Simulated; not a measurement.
C₄H₁₁AlClN (SMILES CC(C)[NH][Al]([CH3])[Cl]), singlet, geometry from GFN2-xTB (such geometries of metal compounds can be far from the true shape); CASSCF(2,3)/STO-3G.

The input:
Input:
```yaml
crystal:
  periodic: [false, false, false]
  atoms:
    - {symbol: Al, position_ang: [0.63700774, 0.40437754, 0.76423222]}
    - {symbol: Cl, position_ang: [-0.15673217, -0.92295826, 2.08552437]}
    - {symbol: C, position_ang: [1.84859939, 1.84195046, 1.42825530]}
    - {symbol: H, position_ang: [2.84306322, 1.77273031, 0.98203490]}
    - {symbol: H, position_ang: [1.97532566, 1.80139523, 2.51297528]}
    - {symbol: H, position_ang: [1.47160311, 2.83675854, 1.18124608]}
    - {symbol: N, position_ang: [0.36735289, 0.41368193, -1.00350011]}
    - {symbol: C, position_ang: [-0.41897952, -0.30071225, -1.99829225]}
    - {symbol: C, position_ang: [-1.02927959, -1.54032900, -1.35921418]}
    - {symbol: C, position_ang: [-1.51490296, 0.59920839, -2.57741774]}
    - {symbol: H, position_ang: [0.84738186, 1.19363805, -1.44369908]}
    - {symbol: H, position_ang: [0.24087584, -0.61572904, -2.82345300]}
    - {symbol: H, position_ang: [-1.58123002, -2.12128081, -2.09393449]}
    - {symbol: H, position_ang: [-0.24142917, -2.15821216, -0.93179919]}
    - {symbol: H, position_ang: [-1.70316141, -1.23856617, -0.55907922]}
    - {symbol: H, position_ang: [-2.09568815, 0.06074100, -3.32233262]}
    - {symbol: H, position_ang: [-2.17846092, 0.92646280, -1.77934859]}
    - {symbol: H, position_ang: [-1.07902794, 1.47896540, -3.04702893]}
basis:
  gaussian:
    orbitals: STO-3G
hamiltonian:
  xc: hf
magnetization: {spin_polarized: false}
correlation: {active_space: {window: {electrons: 2, orbitals: 3}}}
```

Problem. Write the output that the program gives for this input, abridged.

Solution. 
```
Functional definition: HF
702 factors; integrals over basis functions are off by at most 5.7e-5 eV
mean field evaluation 1: about -24583.7852 eV, gradient 2.5e1 eV
mean field evaluation 2: about -24584.1028 eV, gradient 2.5e1 eV
mean field evaluation 4: about -24586.4004 eV, gradient 1.8e0 eV
mean field evaluation 8: about -24586.4127 eV, gradient 1.0e-5 eV
mean field -24586.41266804 eV, -903.5340002813 hartree, gradient 1.0e-6 eV, S^2 0.000000; 0 other end points of the search recorded, 0 dependent functions left out
reference -24586.41266804 eV, -903.5340002813 hartree; 36, 36 occupied and 18, 18 virtual orbitals, 702 factors
state -24586.82678945 eV, -903.5492189624 hartree
Total energy: -24586.82678945 eV, -903.5492189624 hartree
```
